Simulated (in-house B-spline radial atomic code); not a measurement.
Successive ionisation energies of neptunium; each step leads to the configuration of the next row (after the last: bare). Dirac energy differences include first-order Breit, QED and recoil terms. NIST's values go from ground level to ground level; the uncertainty of those that are theory runs from under 0.1 % in few-electron ions to several per cent in heavy many-electron ones. Computed with a radial B-spline atomic code at the basis-set limit: Dirac-Hartree-Fock, average of the configuration, finite nuclei.

| ion | configuration | ionisation energy (eV) | tabulated value (eV) | tabulated kind | computed minus tabulated (eV) | highest orbital | largest mean radius (bohr) |
| --- | --- | --- | --- | --- | --- | --- | --- |
| Np78+ | [Ne] 3s2 3p3 | 10839.2 | 10470 | tabulated theory | 369 | 3p3/2 | 0.1413 |
| Np79+ | [Ne] 3s2 3p2 | 11011.3 | 11730 | tabulated theory | -719 | 3p3/2 | 0.14072 |
| Np80+ | [Ne] 3s2 3p1 | 11184.4 | 11930 | tabulated theory | -746 | 3p3/2 | 0.14016 |
| Np81+ | [Ne] 3s2 | 12317.9 | 12320 | tabulated theory | -2 | 3s1/2 | 0.13444 |
| Np82+ | [Ne] 3s1 | 12500.1 | 12500 | tabulated theory | 0 | 3s1/2 | 0.13398 |
| Np83+ | [He] 2s2 2p6 | 27242.4 | 25870 | tabulated theory | 1372 | 2p3/2 | 0.054811 |
| Np84+ | [He] 2s2 2p5 | 27711.4 | 26300 | tabulated theory | 1411 | 2p3/2 | 0.054614 |
| Np85+ | [He] 2s2 2p4 | 28184.2 | 26770 | tabulated theory | 1414 | 2p3/2 | 0.054418 |
| Np86+ | [He] 2s2 2p3 | ? | ? | tabulated theory | ? | ? | ? |
| Np87+ | [He] 2s2 2p2 | 29141.3 | 31910 | tabulated theory | -2769 | 2p3/2 | 0.054029 |
| Np88+ | [He] 2s2 2p1 | 29625.6 | 32500 | tabulated theory | -2874 | 2p3/2 | 0.053835 |
| Np89+ | [He] 2s2 | 33251.4 | 33300 | tabulated theory | -49 | 2s1/2 | 0.053642 |
| Np90+ | [He] 2s1 | ? | ? | tabulated theory | ? | ? | ? |
| Np91+ | 1s2 | ? | ? | tabulated theory | ? | ? | ? |
| Np92+ | 1s1 | 135200.9 | 135202 | tabulated theory | -1 | 1s1/2 | 0.0133 |

Task: Fill in the row of Np86+.

Result: ionisation energy (eV): 28660.9; tabulated value (eV): 27210; computed minus tabulated (eV): 1451; highest orbital: 2p3/2; largest mean radius (bohr): 0.054223.

Task: Fill in the row of Np90+.

Result: ionisation energy (eV): 33721.3; tabulated value (eV): 33722.2; computed minus tabulated (eV): -1; highest orbital: 2s1/2; largest mean radius (bohr): 0.053441.

Task: Fill in the row of Np91+.

Result: ionisation energy (eV): 132902.6; tabulated value (eV): 132911; computed minus tabulated (eV): -8; highest orbital: 1s1/2; largest mean radius (bohr): 0.013371.

Task: Where is the largest jump?

Result: From Np90+ to Np91+, by a factor of 3.94 (33721 to 132900 eV); the highest orbital goes from 2s1/2 to 1s1/2.

Where a p, d or f electron is removed, the computed value is a mean over both j, so part of the spin-orbit splitting enters the gap to the tabulated one, beside averaging over terms, missing correlation and the tabulated value's own uncertainty.

Cost: 15 timed runs behind this needed 0.09 to 0.7 s of wall time each (median 0.34 s), on one thread (processor not recorded).
